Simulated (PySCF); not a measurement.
Species: Hf(boratabenzene)Cl3, C5H6BCl3Hf (singlet state).
Bonds: Hf1–B2, Hf1–C3, Hf1–C4, Hf1–C5, Hf1–C6, Hf1–C7, Hf1–Cl14, Hf1–Cl15, Hf1–Cl16, B2–C3, B2–C7, C3–C4, C4–C5, C5–C6, C6–C7. Hydrogens: H8 on B2; H9 on C3; H10 on C4; H11 on C5; H12 on C6; H13 on C7.

Method: PBE0-D3(BJ)/def2-SVP geometry optimisation, gas phase, def2 core potentials past Kr in PySCF; density fitting, grid level 1; the optimiser is geomeTRIC in internal coordinates, started from a GFN2-xTB structure with every atom displaced at random (about 0.03 Å).

Step 3: E = -44806.0157 eV
```
atom  x, y, z in Å  |  force x, y, z in eV/Å
Hf1     0.0675   -0.2655   -1.4217   -0.075   0.593  -0.092
B2      0.0762   -1.4358    0.9271    0.008  -0.186  -0.047
C3      1.2958   -0.5304    0.8293   -0.222  -0.175   0.091
C4      1.1503    0.8645    0.7342    0.492  -0.087   0.004
C5     -0.1131    1.4529    0.6040   -0.262   0.145   0.296
C6     -1.3016    0.6823    0.6618    0.125  -0.005  -0.049
C7     -1.2610   -0.7127    0.7398    0.120  -0.209   0.214
H8      0.1739   -2.6432    0.9778   -0.059   0.122   0.006
H9      2.3119   -0.9275    0.8783    0.097   0.033  -0.033
H10     2.0489    1.5098    0.7333   -0.387  -0.150  -0.123
H11    -0.1887    2.5384    0.5313   -0.028   0.015  -0.148
H12    -2.2643    1.2058    0.6133    0.121   0.019  -0.136
H13    -2.2202   -1.2444    0.7258    0.066   0.041  -0.041
Cl14    2.1653   -0.0491   -2.4427    0.125  -0.097   0.056
Cl15   -1.0098    1.5383   -2.4555   -0.126   0.166  -0.211
Cl16   -0.9654   -2.0173   -2.5697    0.006  -0.224   0.213
```

Step 4: E = -44806.0856 eV
```
atom  x, y, z in Å  |  force x, y, z in eV/Å
Hf1     0.0550   -0.2167   -1.4290   -0.142   0.710   0.344
B2      0.0836   -1.4436    0.9461   -0.174  -0.163  -0.220
C3      1.2944   -0.5380    0.8483   -0.006  -0.110  -0.037
C4      1.1527    0.8583    0.7470    0.190  -0.249  -0.198
C5     -0.1140    1.4486    0.6130   -0.153   0.028   0.141
C6     -1.3003    0.6717    0.6658    0.196   0.034  -0.180
C7     -1.2513   -0.7223    0.7561    0.094  -0.148   0.163
H8      0.1612   -2.6505    0.9568    0.011   0.052   0.083
H9      2.3098   -0.9459    0.8500    0.054   0.119   0.040
H10     2.0507    1.4882    0.6865   -0.203   0.030  -0.004
H11    -0.1954    2.5282    0.4783   -0.003   0.007  -0.018
H12    -2.2535    1.1984    0.5563   -0.006  -0.008  -0.028
H13    -2.1962   -1.2728    0.7153   -0.069   0.075  -0.025
Cl14    2.1860   -0.0267   -2.3734    0.176  -0.101  -0.055
Cl15   -1.0343    1.6024   -2.4662    0.030  -0.076  -0.082
Cl16   -0.9829   -2.0134   -2.4846    0.007  -0.200   0.076
```

Step 5: E = -44806.1177 eV
```
atom  x, y, z in Å  |  force x, y, z in eV/Å
Hf1     0.0505   -0.1762   -1.4231   -0.023   0.525   0.369
B2      0.0837   -1.4540    0.9458   -0.111  -0.080  -0.193
C3      1.2953   -0.5462    0.8503    0.012  -0.046  -0.093
C4      1.1517    0.8501    0.7450   -0.057  -0.248  -0.171
C5     -0.1163    1.4480    0.6252   -0.043  -0.095  -0.010
C6     -1.2976    0.6664    0.6670    0.118  -0.020  -0.154
C7     -1.2474   -0.7295    0.7636   -0.032  -0.036   0.072
H8      0.1533   -2.6583    0.9424    0.038  -0.009   0.106
H9      2.3147   -0.9466    0.8285    0.002   0.106   0.059
H10     2.0380    1.4815    0.6533    0.030   0.116   0.045
H11    -0.2000    2.5245    0.4664    0.021   0.001   0.044
H12    -2.2461    1.1928    0.5276   -0.067  -0.023   0.033
H13    -2.1931   -1.2804    0.7038   -0.016   0.110  -0.006
Cl14    2.2040   -0.0252   -2.3389    0.085  -0.108  -0.033
Cl15   -1.0391    1.6313   -2.4760    0.036  -0.059  -0.042
Cl16   -0.9860   -2.0122   -2.4145    0.007  -0.134  -0.026
```

Step 6: E = -44806.1402 eV
```
atom  x, y, z in Å  |  force x, y, z in eV/Å
Hf1     0.0502   -0.1375   -1.4116    0.049   0.226   0.116
B2      0.0811   -1.4654    0.9358    0.005  -0.001  -0.080
C3      1.2945   -0.5544    0.8411    0.033  -0.011  -0.100
C4      1.1486    0.8399    0.7338   -0.223  -0.082  -0.033
C5     -0.1202    1.4453    0.6354    0.084  -0.104  -0.140
C6     -1.2965    0.6625    0.6664   -0.012  -0.084  -0.054
C7     -1.2462   -0.7345    0.7673   -0.071   0.074  -0.033
H8      0.1527   -2.6672    0.9413    0.030  -0.045   0.085
H9      2.3206   -0.9373    0.8104   -0.035   0.026   0.044
H10     2.0221    1.4821    0.6302    0.184   0.105   0.055
H11    -0.2020    2.5219    0.4741    0.030  -0.006   0.062
H12    -2.2462    1.1846    0.5185   -0.064  -0.020   0.055
H13    -2.1971   -1.2731    0.6955   -0.014   0.045   0.009
Cl14    2.2186   -0.0427   -2.3193   -0.049  -0.084   0.021
Cl15   -1.0375    1.6538   -2.4904    0.020  -0.027   0.023
Cl16   -0.9768   -2.0120   -2.3622    0.031  -0.013  -0.029
```

Problem. Estimate the geometry and energy of step 7. (The exact step hangs on the optimiser's Hessian estimate; all steps are aligned on step 6, rigid shifts and turns removed.)

Solution. E = -44806.1487 eV, largest force 0.168 eV/Å
```
atom  x, y, z in Å  |  force x, y, z in eV/Å
Hf1     0.0514   -0.1208   -1.4061    0.038   0.060  -0.074
B2      0.0797   -1.4693    0.9264    0.043   0.002   0.000
C3      1.2938   -0.5568    0.8304    0.020   0.001  -0.063
C4      1.1466    0.8365    0.7254   -0.144   0.038   0.055
C5     -0.1219    1.4428    0.6337    0.090  -0.044  -0.135
C6     -1.2974    0.6607    0.6635   -0.069  -0.084   0.011
C7     -1.2480   -0.7358    0.7645   -0.049   0.067  -0.066
H8      0.1581   -2.6707    0.9526    0.007  -0.029   0.048
H9      2.3227   -0.9303    0.8058   -0.026  -0.029   0.022
H10     2.0194    1.4858    0.6322    0.121   0.023   0.040
H11    -0.2004    2.5212    0.4840    0.016  -0.006   0.043
H12    -2.2519    1.1784    0.5261   -0.018  -0.004   0.037
H13    -2.2036   -1.2653    0.6933    0.004  -0.003   0.016
Cl14    2.2185   -0.0628   -2.3191   -0.063  -0.036   0.026
Cl15   -1.0361    1.6621   -2.4956   -0.007   0.000   0.034
Cl16   -0.9651   -2.0099   -2.3507    0.036   0.044   0.006
```

The energy changes by -0.0085 eV. The first-order estimate −F·Δx gives -0.0127 eV and the mean of the old and new forces, exact on a quadratic surface, -0.0081 eV. The step makes an angle of 59° with the force vector and moves no atom by more than 0.020 Å.

The cost below is that of the whole optimisation. Hardware: Arm Neoverse V1, one thread, no GPU (shared host). Cost: 7.8 min, 0.99 GiB resident at most.
